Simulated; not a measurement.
An input meant for ReO3(CH3) (CH3O3Re) (charge 0, singlet).

```yaml
crystal:
  periodic: [false, false, false]
  atoms:
    - {symbol: Re, position_ang: [0.469563, 0.817319, 0.321216]}
    - {symbol: O, position_ang: [0.376104, 0.772939, 2.015261]}
    - {symbol: O, position_ang: [2.062416, 0.695462, -0.251765]}
    - {symbol: O, position_ang: [-0.370400, 2.131219, -0.348397]}
    - {symbol: C, position_ang: [-0.506804, -0.882227, -0.346633]}
    - {symbol: H, position_ang: [-0.003574, -1.771963, 0.061664]}
    - {symbol: H, position_ang: [-0.474569, -0.907382, -1.446561]}
    - {symbol: H, position_ang: [-1.552736, -0.855377, -0.004785]}
basis:
  gaussian: {orbitals: def2-mTZVPP, fitting: {mean_field: def2-universal-jkfit}}
hamiltonian: {xc: {name: PBE1PBE}}
output: {forces: true}
```

```sh
$ dft run in.yaml --threads 4 --pin off --events-out ev --progress --plain --max-ram 3916MiB
```

It prints (some lines left out):

```
Error: YAML parse error: error: line 14 column 19: hamiltonian.xc: no functional is named "PBE1PBE"; the names, which are not case-sensitive, are SVWN5, SPW92, PBE, PBE0, PBEsol, revPBE, revPBE0, RPBE, rPW86-PBE, HSE06, wPBEh, LC-wPBE, HISS, HF, BLYP, B3LYP, B3LYP5, BHLYP, CAM-B3LYP, r2SCAN, r2SCANh, r2SCAN0, r2SCAN50, B97, wB97, wB97X, wB97X-V, B97M-V, wB97M-V, B2PLYP, B2GP-PLYP, PBE0-DH, PBE-QIDH
12 | basis:
13 |   gaussian: {orbitals: def2-mTZVPP, fitting: {mean_field: def2-universal-jkfit}}
14 | hamiltonian: {xc: {name: PBE1PBE}}
15 | output: {forces: true}
```

In this input the method's name isn't one that the program takes here. The input was rejected before any iteration.

Time and hardware: the run behind this (8 atoms in its input) lasted 0.05 s of wall time on 4 threads of Arm Neoverse V1. The host was shared, so the time is rough. The program was a development build.
